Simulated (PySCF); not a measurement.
Cu(IH)I, C₃H₄CuIN₂ (singlet state).
SMILES: `[I][Cu]<-[c-]1[nH]cc[nH+]1`

A linear-response calculation (PySCF, def2-SVPD basis, gas phase, vertical, core orbitals frozen in the response) gave these numbers; the functional is withheld.

Orbital energies (eV): HOMO-3 -8.72, HOMO-2 -7.98, HOMO-1 -7.03, HOMO -7.00, LUMO 0.24, LUMO+1 0.29, LUMO+2 0.67.

| state | E (eV) | f | main configurations (H = HOMO, L = LUMO) |
| --- | --- | --- | --- |
| S1 | 4.64 | 0.0001 | H-1→L (85%), H-7→L (12%) |
| S2 | 4.75 | 0.120 | H→L (78%) |
| S3 | 4.83 | 0.015 | H-2→L (57%), H-3→L (37%) |
| S4 | 5.06 | 0.0077 | H→L+2 (67%), H→L+1 (10%), H→L+5 (9%) |
| S5 | 5.10 | 0.046 | H→L+1 (52%), H→L+4 (20%), H→L+2 (13%) |
| S6 | 5.12 | 0.048 | H-1→L+1 (62%), H-1→L+4 (26%) |

Triplets (Tamm–Dancoff): T1 4.35 eV, H→L (70%), H-4→L (25%); T2 4.39 eV, H-3→L (49%), H-2→L (46%); T3 4.58 eV, H-1→L (82%), H-7→L (13%); T4 4.72 eV, H-4→L+3 (56%), H-8→L+3 (33%).

Vertical ionisation energy by ΔSCF with the same functional: 7.88 eV. Mean static polarisability: 111.9 au.

Orbitals of the list HOMO-3 to LUMO+2 that lie within 0.01 eV of each other are written together with a slash and their weights summed (≥ marks a lower bound); for degenerate orbitals outside that list single weights are arbitrary.

Problem. Which of these was used?
A. HF
B. PBE0
C. PBE
D. CAM-B3LYP

Solution. D. CAM-B3LYP is range-separated, 19% exact exchange at short range and 65% at long range (ω = 0.33 bohr⁻¹). In this run −ε(HOMO) = 7.00 eV differs from the ΔSCF value by -0.88 eV, and S1 differs from the orbital gap of 7.24 eV by -2.60 eV. The ratio −ε(HOMO)/IP is 0.89. Usual ranges for neutral molecules in this basis: 0.85 to 0.93 with CAM-B3LYP, 0.5 to 0.7 with PBE, 0.7 to 0.83 with PBE0; with Hartree–Fock the ratio is 1 or more (Koopmans' value less the relaxation energy is the ΔSCF value). The other options: PBE, a GGA without exact exchange; HF, time-dependent Hartree–Fock, 100% exact exchange; PBE0, a global hybrid with 25% exact exchange.

The calculation used PySCF, TDDFT CAM-B3LYP/def2-SVPD, vertical, gas phase, core orbitals frozen in the response, def2 core potentials past Kr. Isolated species at its PBE0-D3(BJ)/def2-SVP geometry, gas phase. Spin–orbit coupling is left out.

Time and hardware: the TDDFT CAM-B3LYP/def2-SVPD run behind this (11 atoms in its input) needed 3.5 min of wall time on one thread of Arm Neoverse V1, with a peak memory of 1.2 GiB. The host was shared with other jobs.
